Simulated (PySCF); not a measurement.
Bh⁹⁶⁺: ionisation energy

Bh⁹⁶⁺ [Ne] 3s1 (2S) → Bh⁹⁷⁺ [Ne] (1S), as a difference of total energies. Computed with PySCF 2.14 in an uncontracted even-tempered set (19 s from 41 bohr⁻², ratio 2.2; 15 p from 54 bohr⁻², ratio 2.2; 5 d from 190 bohr⁻², ratio 2.4; 4 f from 290 bohr⁻², ratio 2.4; 4 g from 430 bohr⁻², ratio 2.4), with scalar relativity by spin-free X2C-1e. Correlated levels: outer shells: 1s2 frozen; virtual orbitals above 40 to 60 times the deepest correlated orbital energy dropped. The calculations carry no spin-orbit coupling.

| method | ionisation energy (eV) |
| --- | --- |
| UHF | 18015.2 |
| LDA | 18019.7 |
| PBE | 18032.5 |
| PBE0 | 18028.3 |
| r2SCAN | 18015.4 |
| TPSS | 18026.2 |
| r2SCAN0 | 18015.6 |
| MP2 (outer shells) | 18016.3 |
| SCS-MP2 (outer shells) | 18016.1 |

Breit and QED terms and the two-electron picture change are absent.

For comparison: 18000 ± 400 eV (theoretical estimate listed by NIST; NIST Atomic Spectra Database, ionization energies).
